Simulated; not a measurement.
PBE against B3LYP (VWN5) for H9Si4 (SMILES [SiH2][SiH]([SiH3])[SiH3]), multiplicity 2. Each level is taken at its own relaxed geometries (where no basis is named, def2-TZVP; DFT functionals carry a dispersion term only where D3 is named).

The structure compared is the lowest at B3LYP (VWN5) among those that both levels reach and that pass the checks made (modes over 15 cm⁻¹, clear bonding, no singlet with degenerate open orbitals and, where defined, T1 under 0.022 for singlets or 0.03 for open shells and <S²> within 0.1 of the pure value). Its geometry at B3LYP (VWN5):

```xyz
13

Si     0.0618     2.4387     0.0387
Si    -0.0029     0.2074    -0.6554
Si    -1.8297    -0.9430     0.2986
Si     2.0316    -0.8635    -0.1475
H     -1.1420     3.2287    -0.3349
H      0.3146     2.5971     1.4957
H     -0.1771     0.2060    -2.1346
H     -1.8886    -2.3445    -0.1906
H     -3.1026    -0.2649    -0.0494
H     -1.6905    -0.9639     1.7757
H      1.9895    -2.2829    -0.5797
H      3.1628    -0.1909    -0.8327
H      2.2729    -0.8244     1.3161
```
Charge 0, spin multiplicity 2.

```json
[
 {"quantity": "mean Si–H bond (Å)", "PBE": "1.498", "B3LYP (VWN5)": "1.485", "PBE − B3LYP (VWN5)": "+0.013"},
 {"quantity": "mean Si–Si bond (Å)", "PBE": "2.346", "B3LYP (VWN5)": "2.351", "PBE − B3LYP (VWN5)": "-0.005"},
 {"quantity": "highest mode (cm⁻¹)", "PBE": "2169", "B3LYP (VWN5)": "2224", "PBE − B3LYP (VWN5)": "-55"},
 {"quantity": "harmonic zero-point energy (kcal/mol)", "PBE": "44.99", "B3LYP (VWN5)": "46.58", "PBE − B3LYP (VWN5)": "-1.60"}
]
```

The ab initio and DFT runs are unrestricted. Only some starts were tried; other isomers or loose complexes may lie lower. Modes are matched by rank, not by symmetry. 

B3LYP (VWN5) is itself an approximate functional, so these are differences between two approximations. Differences are taken before rounding.
Like structures have the same bonds, angles within 12° and torsions within 30°; open shells and d-metal species must also agree within 0.045 Å and 12 % in the top mode, and such a diatomic may not be both longer by over 0.015 Å and stiffer by over 3 % at one level, to screen out the grossest mismatches of electronic state.
Bonds are judged by distance (1.2 times the sum of covalent radii, 1.32 for bridging hydrogen, 1.5 where pieces are held stiffly; atoms across a flat four-ring of two O, N, S or halogen bridges, and doubly bridged s-block atoms, are not joined).
